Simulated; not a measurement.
## Which is lower?

The two ends of one reaction step of CH6OSSi, closed shell (PBE0-D4/def2-TZVP).

A:

```
10
angstrom
Si 0.1265 1.1612 0.2108
S 2.2035 0.6729 0.2800
O -0.8573 -0.1342 0.3802
C -0.8421 -1.2457 -0.4892
H 0.1333 -1.7424 -0.4797
H -0.2487 2.0711 1.3131
H -0.0268 1.7905 -1.1265
H 2.1882 0.3275 1.5789
H -1.6015 -1.9511 -0.1494
H -1.0749 -0.9496 -1.5183
```

B:

Si1  (-0.612, 0.878, -0.069)
S2  (2.439, 0.346, 0.507)
O3  (-2.164, 0.366, -0.410)
C4  (-1.260, -0.789, -0.299)
H5  (2.509, -0.515, -0.520)
H6  (-0.442, 1.483, 1.268)
H7  (0.042, 1.630, -1.160)
H8  (2.131, -0.629, 1.376)
H9  (-1.499, -1.439, 0.542)
H10  (-1.144, -1.331, -1.237)
(Å)

Program: an electronic-structure code. Basis: def2-TZVPP. Cores are frozen in the correlated methods. B3LYP uses VWN-RPA correlation.

Q: Which structure is lower at CCSD(T), and by how much? (Judge from chemistry; the value comes from the calculation.)

A: By the calculation: A, by 240.7 kJ/mol (electronic energy, against the other). By their contacts, A is CH₆OSSi ([CH3][O][SiH2][SH]) and B is a complex of CH₄OSi ([CH2]1[O][SiH2]1) + H₂S.

All methods give the same order:

```json
{"method": "SPW92", "E(B) − E(A) (kJ/mol)": "234.0"}
{"method": "PBE-D4", "E(B) − E(A) (kJ/mol)": "225.2"}
{"method": "BLYP-D4", "E(B) − E(A) (kJ/mol)": "228.9"}
{"method": "r2SCAN-D4", "E(B) − E(A) (kJ/mol)": "238.8"}
{"method": "B97M-V", "E(B) − E(A) (kJ/mol)": "238.3"}
{"method": "PBE0-D4", "E(B) − E(A) (kJ/mol)": "240.8"}
{"method": "B3LYP-D4", "E(B) − E(A) (kJ/mol)": "241.6"}
{"method": "r2SCAN0-D4", "E(B) − E(A) (kJ/mol)": "249.0"}
{"method": "BHLYP-D4", "E(B) − E(A) (kJ/mol)": "259.5"}
{"method": "CAM-B3LYP-D4", "E(B) − E(A) (kJ/mol)": "246.8"}
{"method": "wB97X-V", "E(B) − E(A) (kJ/mol)": "242.7"}
{"method": "wB97M-V", "E(B) − E(A) (kJ/mol)": "238.6"}
{"method": "B2PLYP", "E(B) − E(A) (kJ/mol)": "242.1"}
{"method": "PBE-QIDH", "E(B) − E(A) (kJ/mol)": "249.4"}
{"method": "RPA on PBE", "E(B) − E(A) (kJ/mol)": "231.3"}
{"method": "HF", "E(B) − E(A) (kJ/mol)": "271.3"}
{"method": "MP2", "E(B) − E(A) (kJ/mol)": "244.3"}
{"method": "CCSD", "E(B) − E(A) (kJ/mol)": "245.2"}
{"method": "CCSD(T)", "E(B) − E(A) (kJ/mol)": "240.7"}
```

The T1 diagnostic stays at or below 0.013.

Labels in which every atom is bracketed show which atoms are joined, not bond orders.

For scale, one of the runs: CCSD(T)/def2-TZVPP, 230 basis functions, launched by `dft run in.yaml --threads 4 --pin off --events-out ev --progress --plain --max-ram 9574MiB`. The run took 57 s on 4 CPU threads of an Arm Neoverse V2 (shared host), with 3.7 GiB of host memory at its peak.
